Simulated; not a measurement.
Q: Species: the radon ion Rn+. Configuration: [Hg] 6p5. Calculated with a radial shooting solver on a logarithmic mesh with Libxc functionals: scalar-relativistic Kohn-Sham, r2SCAN, spin-polarised, spherical densities, finite nucleus; open shells are filled with parallel spins first (spin-orbit coupling, left out, can overturn this in heavy ions); meta-GGA in the generalised Kohn-Sham scheme; Fermi nuclear charge, rms radius 5.6915 fm. Some entries of the table are withheld. Estimate them.

orbital,occ.,eigenvalue (eV),<r> (bohr)
1s up,1,-98678.50,0.01504
1s down,1,-98678.46,0.01504
2s up,1,-18010.24,0.06324
2s down,1,-18010.24,0.06324
2p up,3,-15275.43,0.05800
2p down,3,-15275.41,0.05800
3s up,1,-4437.347,0.1630
3s down,1,-4437.336,0.1630
3p up,3,-3660.930,0.1659
3p down,3,-3660.914,0.1659
3d up,5,-2914.208,0.1506
3d down,5,-2914.191,0.1506
4s up,1,-1072.889,0.3565
4s down,1,-1072.857,0.3565
4p up,3,-817.6611,0.3813
4p down,3,-817.6288,0.3813
4d up,5,-535.4592,0.3986
4d down,5,-535.4221,0.3986
4f up,7,-228.4478,0.4073
4f down,7,-228.4058,0.4072
5s up,1,-214.5646,0.7710
5s down,1,-214.4698,0.7712
5p up,3,-140.1587,(1)
5p down,3,-140.0980,(2)
5d up,5,-56.8188,1.076
5d down,5,-56.7016,1.074
6s up,1,-31.8224,(3)
6s down,1,-31.0151,(4)
6p up,3,-16.6770,(5)
6p down,2,-15.8040,(6)

A: 
(1) 5p up <r> (bohr): 0.8715
(2) 5p down <r> (bohr): 0.8716
(3) 6s up <r> (bohr): 1.853
(4) 6s down <r> (bohr): 1.848
(5) 6p up <r> (bohr): 2.333
(6) 6p down <r> (bohr): 2.345

Timing: the calculation behind this took 0.27 s (wall time) on one thread (processor not recorded).
